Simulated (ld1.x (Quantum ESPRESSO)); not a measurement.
LDA (PZ) TM semilocal dataset for hafnium, scalar-relativistic all-electron reference.

```
Element                 : hafnium
Generator               : ld1.x (Quantum ESPRESSO) 7.5
Type                    : norm-conserving Troullier–Martins (semilocal form)
Functional              : LDA (PZ)
Relativity              : scalar-relativistic
Frozen core             : [Kr] 4d10 4f14
Valence charge          : 12
Reference configuration : 5s2 5p6 5d2 6s2 6p0
Partial waves           : 5s (bound): rc 1.80 bohr; 5p (bound): rc 1.45 bohr; 5d (bound): rc 2.70 bohr
Local potential         : the d channel
Core correction         : none
```

Occupied shells without a wave of their own: 6s. They enter only through the test configuration that unscreens the potential.

Question: Does the generator finish with these settings?

Answer: Yes, a potential is produced.

Question: Estimate the cutoffs (Ry, on a coarse ladder) from which the occupation-weighted sum of valence levels, in a spherical-Bessel basis at the reference potential, stays within 10 and 1 mRy of its value at 400 Ry.

Answer: 80 Ry and 100 Ry.

Question: Which valence shell sets the plane-wave cutoff?

Answer: 5p: its level needs 90 Ry to come within 1 mRy, against 50 Ry for 5s.

Question: Tests: 5s2 5p6 5d2 6s1 6p0; 5s2 5p6 5d2 6s0 6p0; 5s2 5p6 5d1 6s0 6p0; 5s1 5p6 5d2 6s2 6p0; 5s2 5p6 5d2 6s0 6p2; 5s2 5p6 5d0 6s0 6p0; 5s2 5p6 5d3 6s0 6p0. Which has the largest error in its energy relative to the reference configuration, and how large is it?

Answer: 5s2 5p6 5d0 6s0 6p0, with -8273 meV (all-electron minus pseudo) on +77.94 eV.

The run behind this took 1.9 s of wall time on one thread (processor not recorded).
